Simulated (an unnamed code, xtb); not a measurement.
# Two structures of CH5AlFO+

Structure I: a singlet given by its coordinates. Structure II: a singlet given by its coordinates. Both are isolated ions in the gas phase, relaxed with PBE-D3(BJ)/def2-SVP.

I (Å):

```tsv
atom	x (Å)	y (Å)	z (Å)
C	1.0274	1.9323	-1.0937
Al	0.3710	-0.7432	0.0776
F	-0.4007	0.2440	1.1540
O	1.1281	0.4464	-1.1360
H	0.5314	2.2694	-2.0214
H	0.4146	2.1664	-0.2064
H	2.0480	2.3431	-0.9933
H	1.6603	0.1431	-1.9042
H	0.6560	-2.2429	-0.2371
```

Close contacts (Å): C1–O4 1.49, Al2–F3 1.65, Al2–O4 1.86, C1–H5 1.10, C1–H6 1.10, C1–H7 1.10, Al2–H9 1.56, O4–H8 0.98.

II (Å):

```xyz
9

C    -0.2797    1.5957   -0.6811
Al   -0.3219   -0.1988    0.4879
F    -1.1586    0.2234    1.8381
O     0.4895   -1.3693   -0.3627
H    -0.8574    2.1786    0.0615
H    -0.8698    0.8037   -1.2230
H     0.7664    1.3275   -0.3605
H    -0.0373    2.2567   -1.5424
H     0.7024   -2.3053   -0.2047
```

Close contacts (Å): C1–Al2 2.14, Al2–F3 1.64, Al2–O4 1.66, C1–H5 1.11, C1–H6 1.13, C1–H7 1.13, C1–H8 1.11, Al2–H6 2.06, Al2–H7 2.06, O4–H9 0.97.

Energies in hartree; the thermal terms are from PBE-D3(BJ)/def2-SVP harmonic frequencies (ideal gas, rigid rotor, one conformer each, 298.15 K, 1 atm) and include the zero-point energy:

|  | I | II |
| --- | --- | --- |
| E, CCSD(T)/def2-TZVP | −457.726870 | −457.744101 |
| zero-point energy | 0.062020 | 0.060776 |
| H(298 K) − E | 0.069344 | 0.068962 |
| G(298 K) − E | 0.032399 | 0.029998 |

Q: Work out ΔE, ΔE₀, ΔH and ΔG for I → II in kJ/mol (1 Eh = 2625.50 kJ/mol) and the equilibrium ratio [II]/[I].

A: 1. ΔE = −457.744101 − (−457.726870) = −0.017231 Eh = −45.24 kJ/mol.
2. ΔE₀ = ΔE + ΔZPE = −0.017231 + (−0.001244) Eh = −48.51 kJ/mol.
3. ΔH = ΔE + (−0.000382) Eh = −46.24 kJ/mol.
4. ΔG = ΔE + (−0.002401) Eh = −51.54 kJ/mol, so ΔS = (ΔH − ΔG)/T = +17.8 J/(mol K).
5. kT = 0.9442 mEh, so K = [II]/[I] = exp(−ΔG/kT) = exp(+20.79) ≈ 1.1 × 10^9.

Structure II is favoured at this temperature. An error of 4 kJ/mol in ΔG would change K by a factor of 5. Mirror images and further conformers aren't counted.

Other levels gave ΔE = −37.6 (PBE-D3(BJ)/def2-SVP); −12.7 (HF/def2-TZVP); −57.5 (MP2/def2-TZVP) kJ/mol. The correlated steps freeze 8 core orbitals. Programs: unnamed code.

Hardware: 2 threads of AMD EPYC 7R43 (Zen 3). The unnamed code was a development build.
